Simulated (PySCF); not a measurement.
## Correlation energy of Te³⁺ (tellurium, charge +3)

[Kr] 4d10 5s2 5p1, 2P determinant. Computed with PySCF 2.14 in aug-cc-pwCVTZ-DK3, with scalar relativity by spin-free X2C-1e. Frozen: [Ar] 3d10; 21 electrons correlated.

```csv
level,correlation energy (mhartree)
CCSD,-697.69
(T),-14.73
CCSD(T),-712.42
```

Diagnostics: T1 = 0.0067, D1 = 0.0321, largest double amplitude 0.071.

Cost of the coupled-cluster step: 120 s of wall time on 2 threads of Neoverse-V2 (shared host), for 21 correlated electrons.
